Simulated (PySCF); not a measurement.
PySCF input:

```python
from pyscf import gto, scf, mp, cc as ccmod

mol = gto.M(
    atom='''
    O    -0.00000000   -0.00000000   -1.51012766
    Si    0.00000000    0.00000000    0.00000000
    O     0.00000000    0.00000000    1.51012766
    ''',
    basis='cc-pvdz',
    charge=0,
    spin=0,
    verbose=4,
)

mf = scf.RHF(mol)
mf.conv_tol = 1e-10
mf.max_cycle = 100
mf.kernel()
mp2 = mp.MP2(mf, frozen=7).run()
cc = ccmod.CCSD(mf, frozen=7)
cc.max_cycle = 100
cc.kernel()
et = cc.ccsd_t()
print(f'E(CCSD(T)) = {cc.e_tot + et:.9f}')
```

Problem. Predict the final energy.

Solution. -439.11335 Eh (CCSD(T)/cc-pVDZ).
